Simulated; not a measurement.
Reactions of C$_{3}$H$_{7}$BFGa (`C=C[B](C)[GaH][F]`).

Gas-phase electronic energies from the program, PBE0-D4/def2-TZVP geometries. CCSD(T)/CBS adds triple-zeta CCSD(T) − MP2 to the extrapolated MP2 energy (def2 sets, frozen cores). This one scheme is used for every species. Elements past krypton have def2 core potentials. For Ga, I outer-core shells are correlated without core-valence functions, which leaves a few kJ/mol of doubt a bond. Scalar relativity is left out up to krypton. One conformer a species, not always the lowest.

(1) Order these by ΔE at CCSD(T)/CBS, lowest first. (Best estimate.)
A. `C=C[B](C)[GaH][F]` + `N=CI` → `[F][GaH][I]` + `C=CB(C)C=N`
B. `C=C[B](C)[GaH][F]` + `C=CC=N` → `C=CB(C)C=N` + `C=[CH][GaH][F]`
C. `C=C[B](C)[GaH][F]` + `N=C[SiH3]` → `[F][GaH][SiH3]` + `C=CB(C)C=N`
D. `C=C[B](C)[GaH][F]` + `OBCl` → `[OH][GaH][F]` + `C=CB(C)BCl`
E. `C=C[B](C)[GaH][F]` + `N#CBCl` → `N#[C][GaH][F]` + `C=CB(C)BCl`

Largest T1 diagnostic: 0.015, for `N#[C][GaH][F]`.

## Answers

(1) A (-186.0 kJ/mol), C (-52.0 kJ/mol), B (-31.9 kJ/mol), E (+5.9 kJ/mol), D (+87.4 kJ/mol).

Wall times of runs on species here: PBE0-D4/def2-TZVP vibrational analysis (12 runs), 28 s to 3.3 min each. They ran on 2 to 4 threads of various AMD EPYC and Arm Neoverse processors (where recorded), plus one NVIDIA H100 GPU for one of the runs. Some shared hosts and GPUs; development build.
